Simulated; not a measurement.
All-electron atom: Nb XI in [Ar] 3d10 4s2 4p1.

Calculated with a radial shooting solver on a logarithmic mesh with Libxc functionals: Dirac Kohn-Sham, PBE, spin-unpolarised, spherical densities, finite nucleus; open shells fill j = l - 1/2 first; Fermi nuclear charge, rms radius 4.324 fm.

Energy parts (Ry):
| part | energy |
|---|---|
| total | -7579.05913 |
| kinetic | 7847.96881 |
| electron-nucleus | -17877.99528 |
| Hartree | 2677.13818 |
| exchange-correlation | -226.17083 |

Orbitals (lengths in bohr, moments of r in powers of bohr; r(max) is where P^2 peaks; r(90%) holds 90 % of the orbital's charge):
orbital	occ.	eigenvalue (Ry)	r(90%)	r(max)	<r>	small-component weight
1s1/2	2	-1395.709	0.0646	0.02349	0.03609	2.23e-02
2s1/2	2	-206.9462	0.244	0.1333	0.1577	4.56e-03
2p1/2	2	-191.0911	0.220	0.1038	0.1345	4.56e-03
2p3/2	4	-184.0425	0.226	0.1076	0.1390	4.42e-03
3s1/2	2	-45.53315	0.651	0.3948	0.4408	1.21e-03
3p1/2	2	-39.55162	0.659	0.3821	0.4357	1.16e-03
3p3/2	4	-38.39583	0.673	0.3912	0.4459	1.12e-03
3d3/2	4	-27.84292	0.679	0.3310	0.4247	1.01e-03
3d5/2	6	-27.62525	0.683	0.3337	0.4280	1.00e-03
4s1/2	2	-15.89794	1.48	0.9735	1.038	3.44e-04
4p1/2	1	-13.98558	1.57	1.015	1.089	3.14e-04
4p3/2	0	-13.75361	1.59	1.034	1.107	3.07e-04

The highest occupied level is 4p1/2 at -190.28 eV. The density falls to 0.001 e/bohr^3 at r = 2.19 bohr. For comparison, the ionisation energy in NIST's Atomic Spectra Database is 200.3 eV (semi-empirical). In exact Kohn-Sham theory the highest level is minus the ionisation energy, but local and semilocal functionals leave it too shallow, through self-interaction and a potential that decays too fast; potentials with the right tail come closer. Summed over all electrons, <r^2> = 7.953 bohr^2, which gives a Langevin (diamagnetic) susceptibility term of -6.3 x 10^-6 cm^3/mol. The electron density at the nucleus is 8.259e+04 e/bohr^3.

Beside tabulated values, note that spin-unpolarised runs miss the spin-polarisation part of the exchange energy of open shells.

Time and hardware: the run behind this needed 0.13 s on one thread (processor not recorded).
